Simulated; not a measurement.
# A barrier at the coupled-cluster level

Start structure (C₂H₇AlO, singlet), relaxed at PBE0-D4/def2-TZVP:

Al1  (-0.090, -0.413, -0.063)
C2  (0.911, 0.341, 1.436)
O3  (-0.370, -2.091, -0.166)
H4  (-0.056, -2.711, 0.489)
C5  (-0.824, 0.661, -1.509)
H6  (0.295, 1.051, 1.997)
H7  (1.782, 0.903, 1.081)
H8  (1.269, -0.414, 2.141)
H9  (-0.041, 1.230, -2.021)
H10  (-1.334, 0.046, -2.254)
H11  (-1.542, 1.397, -1.132)
(Å)

The step: C₂H₇AlO ([CH3][Al]([CH3])[OH]) → CH₃AlO ([CH3][Al][O]) + CH₄; bonds formed: C2–H4; bonds broken: Al1–C2, O3–H4. Basis: def2-TZVPP and def2-QZVPP; cores frozen in the correlated methods. Extrapolation: Hartree–Fock as exp(−7.88 √X), correlation as X^−2.97. Energies below are by CCSD(T) at an estimated basis limit (MP2 extrapolated from triple and quadruple zeta, plus CCSD(T) − MP2 in triple zeta).

What are the electronic barrier and the energy of the step, from the start structure to the end structure? (An estimate is asked for; the value comes from the calculation.)

The calculation gives: Barrier 65.79 kcal/mol; step energy 49.92 kcal/mol (uphill); reverse barrier, their difference, 15.87 kcal/mol. Barrier and step energy count from the start structure, the reverse barrier from the end structure.

The saddle point: One imaginary mode of 1139i cm⁻¹.
```json
{"pair": "C2–H4", "start (Å)": "3.34", "saddle (Å)": "1.30", "end (Å)": "1.10"}
{"pair": "Al1–C2", "start (Å)": "1.95", "saddle (Å)": "2.20", "end (Å)": "3.06"}
{"pair": "O3–H4", "start (Å)": "0.96", "saddle (Å)": "1.48", "end (Å)": "2.65"}
```

Zero-point energy (harmonic, PBE0-D4): ZPE is 53.04 kcal/mol at the start and 50.95 kcal/mol at the saddle, so the barrier goes from 65.79 to 63.70 kcal/mol.

No T1 diagnostic of these runs exceeds 0.020.

Labels in which every atom is bracketed show which atoms are joined, not bond orders.

For scale, one of the runs: CCSD(T)/def2-TZVPP, 233 basis functions (an equivalent command: `dft run in.yaml --threads 4`). The run took 76 s on 4 CPU threads (shared host), with 4.1 GiB of host memory at its peak.
